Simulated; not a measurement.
`CC([SiH3])CCl`, relaxed with RKS PBE-D4/def2-SVP in the Gaussian-basis code of the program from a rough embedded geometry. The force threshold is 0.03 eV/Å; the program also tests the step.

The species carries charge 0 and has multiplicity 1.

Start:

```xyz
14

C     1.357    0.101   -0.585
C    -0.047    0.375   -0.141
Si   -1.176   -1.015   -0.730
C    -0.248    0.586    1.378
Cl    0.650    2.044    1.951
H     2.041    1.018   -0.326
H     1.454   -0.006   -1.661
H     1.794   -0.720   -0.078
H    -0.407    1.305   -0.684
H    -2.604   -0.696   -0.377
H    -0.793   -2.294   -0.127
H    -1.137   -1.134   -2.240
H    -1.171    0.697    1.706
H     0.286   -0.261    1.913
```

| step | energy (eV) | largest force (eV/Å) | largest move (Å) |
| --- | --- | --- | --- |
| 1 | -23635.1116 | 6.440 | 0.000 |
| 2 | -23635.6115 | 1.242 | 0.063 |
| 3 | -23635.6603 | 0.147 | 0.061 |
| 4 | -23635.6620 | 0.065 | 0.023 |
| 5 | -23635.6622 | 0.074 | 0.011 |
| 6 | -23635.6625 | 0.024 | 0.005 |

End:

```xyz
14

C     1.400    0.151   -0.592
C    -0.051    0.391   -0.148
Si   -1.202   -1.024   -0.729
C    -0.194    0.591    1.355
Cl    0.719    2.048    1.957
H     2.046    0.990   -0.263
H     1.482    0.064   -1.694
H     1.810   -0.782   -0.148
H    -0.441    1.306   -0.651
H    -2.628   -0.738   -0.337
H    -0.783   -2.330   -0.105
H    -1.117   -1.151   -2.225
H    -1.247    0.755    1.656
H     0.206   -0.272    1.924
```

It took 8.5 s on 4 threads of an Arm Neoverse V2 on a shared host, with 0.17 GiB of host memory at the peak.
